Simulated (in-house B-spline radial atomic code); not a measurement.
Cf⁶⁺: [Xe] 4f14 5d9 5f6 6s2 6p6 8p1 (an excited or competing configuration)

Computed with an all-electron radial atomic-structure program (B-spline basis): Dirac-Hartree-Fock, average of configuration, Fermi nucleus of rms radius 5.84348 fm.

Effective charges: Z_r = [3n² - l(l+1)]/(2<r>) from the radius, Z_e = n√(-2ε) from the energy, and Slater's rules. Values are occupation-weighted means over j. An effective charge above Z reflects the relativistic contraction of the inner shells.

```
shell  electrons   ε (eV)  <r> (bohr)     Z_r     Z_e  Slater
   1s          2  -136080      0.0124  120.96  100.01   97.70
   2s          2   -26336     0.05115  117.31   87.99   93.85
   2p          6   -21917     0.04843  103.24   80.27   93.85
   3s          2  -6953.2      0.1335  101.13   67.82   86.75
   3p          6  -5709.6      0.1381   90.48   61.46   86.75
   3d         10  -4509.3      0.1279   82.07   54.62   76.85
   4s          2  -1963.5      0.2884   83.21   48.05   70.25
   4p          6  -1546.1      0.3104   74.11   42.64   70.25
   4d         10  -1094.2       0.324   64.82   35.87   58.85
   4f         14   -662.4      0.3152   57.10   27.91   47.45
   5s          2  -544.38      0.5905   63.50   31.63   40.35
   5p          6  -405.39      0.6585   55.43   27.29   40.35
   5d          9  -247.25      0.7604   45.37   21.31   27.20
   6s          2  -157.93       1.229   43.95   20.44   16.00
   6p          6  -115.35       1.425   37.20   17.47   16.00
   5f          6  -107.75      0.9771   32.24   14.07   19.25
   8p          1  -29.668       4.783   19.86   11.81    7.00
```

The least bound orbital is 8p3/2 at -29.01 eV, and it is also the most diffuse (<r> = 4.888 bohr). The part-filled 5d shell lies below the filled 6p shell in orbital energy.

Spin-orbit splittings of the orbital energies (j = l + 1/2 above j = l - 1/2 when positive): 2p 5271 eV, 3p 1246 eV, 3d 241.3 eV, 4p 339.2 eV, 4d 61.25 eV, 4f 16.56 eV, 5p 86.96 eV, 5d 13.5 eV, 6p 19.45 eV, 5f 2.135 eV, 8p 1.973 eV.

For the 1s electron the small component carries 14.8 % of the norm, the zero-frequency Breit interaction raises the level by 639.4 eV, self-energy by 455.3 eV, and vacuum polarisation lowers it by 125.2 eV.

The calculation behind this took 2 s of wall time on one thread (processor not recorded).
